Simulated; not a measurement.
Reaction (redistribution): `C#C[O][SbH2]` + `[CH3][AlH][CH2]S` → `[SH][SbH2]` + `C#CO[CH2][AlH][CH3]`

Calculated with an electronic-structure code (gas phase, PBE0-D4/def2-TZVP geometries, no zero-point term in ΔE). CCSD(T)/CBS adds triple-zeta CCSD(T) − MP2 to the extrapolated MP2 energy (def2 sets, frozen cores). DFT in def2-TZVPP. B3LYP here is the variant with VWN-RPA as its local correlation; programs differ in this. def2 core potentials past Kr. For Sb outer-core shells are correlated without core-valence functions, which leaves a few kJ/mol of doubt a bond. Each species was taken in one conformer, which may not be the lowest. Close contacts that the SMILES don't draw, and that count in the energies: S···Al 2.50 Å in `[CH3][AlH][CH2]S`.

```json
{"level": "ωB97X-V", "ΔE (kJ/mol)": "1.9", "difference from CCSD(T)/CBS": "-2.0"}
{"level": "ωB97M-V", "ΔE (kJ/mol)": "2.1", "difference from CCSD(T)/CBS": "-1.8"}
{"level": "B2PLYP", "ΔE (kJ/mol)": "9.0", "difference from CCSD(T)/CBS": "5.1"}
{"level": "PBE", "ΔE (kJ/mol)": "3.2", "difference from CCSD(T)/CBS": "-0.7"}
{"level": "r2SCAN", "ΔE (kJ/mol)": "2.2", "difference from CCSD(T)/CBS": "-1.7"}
{"level": "PBE0", "ΔE (kJ/mol)": "-1.0", "difference from CCSD(T)/CBS": "-4.9"}
{"level": "B3LYP", "ΔE (kJ/mol)": "8.4", "difference from CCSD(T)/CBS": "4.5"}
{"level": "HF/def2-TZVPP", "ΔE (kJ/mol)": "3.7", "difference from CCSD(T)/CBS": "-0.2"}
{"level": "MP2/def2-TZVPP", "ΔE (kJ/mol)": "8.1", "difference from CCSD(T)/CBS": "4.2"}
{"level": "SCS-MP2/def2-TZVPP", "ΔE (kJ/mol)": "8.9", "difference from CCSD(T)/CBS": "5.0"}
{"level": "CCSD(T)/def2-TZVPP", "ΔE (kJ/mol)": "3.7", "difference from CCSD(T)/CBS": "-0.2"}
{"level": "HF/def2-QZVPP", "ΔE (kJ/mol)": "4.6", "difference from CCSD(T)/CBS": "0.7"}
{"level": "MP2/def2-QZVPP", "ΔE (kJ/mol)": "8.5", "difference from CCSD(T)/CBS": "4.6"}
{"level": "SCS-MP2/def2-QZVPP", "ΔE (kJ/mol)": "9.3", "difference from CCSD(T)/CBS": "5.4"}
{"level": "HF/CBS(def2)", "ΔE (kJ/mol)": "4.7", "difference from CCSD(T)/CBS": "0.8"}
{"level": "CCSD/CBS(def2)", "ΔE (kJ/mol)": "5.3", "difference from CCSD(T)/CBS": "1.4"}
{"level": "CCSD(T)/CBS", "ΔE (kJ/mol)": "3.9", "difference from CCSD(T)/CBS": "0"}
```

Largest T1 diagnostic among the species: 0.015.

From PBE to PBE0 (25 % exact exchange), in def2-TZVPP and without D4, ΔE moves by −4.2 kJ/mol.

CCSD(T)/CBS has its own doubt, a few kJ/mol and more with outer-core shells, so smaller differences from it don't rank the levels.

Wall-clock times of runs on species here (5 to 13 atoms): PBE0-D4/def2-TZVPP single point (4 runs), 1.4 to 5 s each on 2 to 4 threads; B97M-V/def2-TZVPP single point (3 runs), 5.5 to 16 s each on 2 threads; wB97M-V/def2-TZVPP single point (4 runs), 6.5 to 18 s each on 2 to 4 threads; MP2/def2-QZVPP single point (4 runs), 5.5 to 40 s each on 2 to 4 threads; PBE0-D4/def2-TZVP vibrational analysis (3 runs), 34 s to 3.6 min each on 2 threads; CCSD(T)/def2-TZVPP single point (4 runs), 14 s to 17 min each on 2 to 4 threads. They ran on AMD EPYC 9B14 or Arm Neoverse V1. The hosts were shared, so the times are rough. The program was a development build.
